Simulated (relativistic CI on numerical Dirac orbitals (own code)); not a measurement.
Method of calculation: Dirac-Coulomb-Breit CI, orbitals from a KLI potential per configuration, model QED (radiative potential, 1s self-energy scaled to tabulated hydrogen-like ionisation energies), unscaled Slater integrals (own radial code, finite nucleus).

Configurations in the expansion (outside the closed core [Ne]): 3s², 3s3p, 3p², 3s3d, 3d², 3p3d, 3p4s, 3s4s, 3d4s, 3s4p, 3s4d, 3s4f, 3s5s, 3s5p, 4s², 3s5d, 3s5f, 3s5g, 3s6s, 3s6p, 3s6d. Levels of other configurations are missing.

At this charge energies of transitions that change n are usually good to better than 1 %, and those within a shell (Δn = 0) to a few per cent.

Outline of the computed level scheme of Rf XCIII. Lowest level of each configuration: 3s² ¹S0 at 0.00 eV; 3s3p ³P°0 at 249.04 eV; 3p² ³P0 at 587.94 eV; 3s3d ³D1 at 2599.64 eV; 3p3d ³F°2 at 2863.59 eV; 3d² ³F2 at 5222.01 eV; 3s4s ³S1 at 7653.65 eV; 3s4p ³P°0 at 7781.10 eV; 3p4s ³P°0 at 7945.79 eV.

Some strong electric-dipole decays among the lowest 43 levels: 3s4s ¹S0 → 3s3p ¹P°1 (3.3e+14 s⁻¹); 3p4s ³P°0 → 3p² ³P1 (3.1e+14 s⁻¹); 3s4s ³S1 → 3s3p ³P°2 (2.7e+14 s⁻¹); 3s4p ³P°1 → 3s² ¹S0 (2.4e+14 s⁻¹); 3p4s ³P°1 → 3p² ¹D2 (1.6e+14 s⁻¹); 3p² ¹S0 → 3s3p ¹P°1 (1.2e+14 s⁻¹); 3s4p ¹P°1 → 3s² ¹S0 (1.1e+14 s⁻¹); 3p4s ³P°1 → 3s3d ³D2 (1.0e+14 s⁻¹).

LS names give the leading component of a level, which can be under half, so a name can repeat, a term be missing and a line seem to break the LS rules.

Timing: the calculation behind this took 1.9 s of wall time on one thread (processor not recorded).
